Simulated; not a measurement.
Input (PBE0/def2-QZVPP):
A basis named .json is the Basis Set Exchange file of that set.

Input:
```yaml
crystal:
  periodic: [false, false, false]
  atoms:
    - {symbol: Li, position_ang: [-1.10544332, -0.64455546, -0.93118323]}
    - {symbol: C, position_ang: [0.27006175, 0.15746604, 0.22748971]}
    - {symbol: H, position_ang: [0.85191820, -0.59472364, 0.77579538]}
    - {symbol: H, position_ang: [-0.15466566, 0.82698661, 0.98665647]}
    - {symbol: H, position_ang: [0.99870689, 0.75660719, -0.33384040]}
basis:
  gaussian:
    orbitals: def2-QZVPP.json
hamiltonian:
  xc: {name: PBE0}
```

Output:

```
Functional definition: PBE0
integrals: 0.04 GiB planned
532 factors; their error is unknown
mean field: 0.57 GiB planned
mean field evaluation 1: about -1279.1815 eV, gradient 6.1e1 eV
mean field evaluation 2: about -1253.3875 eV, gradient 8.4e1 eV
mean field evaluation 4: about -1288.1968 eV, gradient 2.2e0 eV
mean field evaluation 8: about -1288.2173 eV, gradient 4.1e-2 eV
mean field evaluation 16: about -1288.2034 eV, gradient 4.0e-5 eV
mean field -1288.20337777 eV, -47.3406009573 hartree, gradient 4.0e-5 eV, S^2 0.000000; 0 other end points of the search recorded, 0 dependent functions left out
reference -1288.20342512 eV, -47.3406026974 hartree; 6, 6 occupied and 176, 176 virtual orbitals, 532 factors
Total energy: -1288.20342512 eV, -47.3406026974 hartree
```
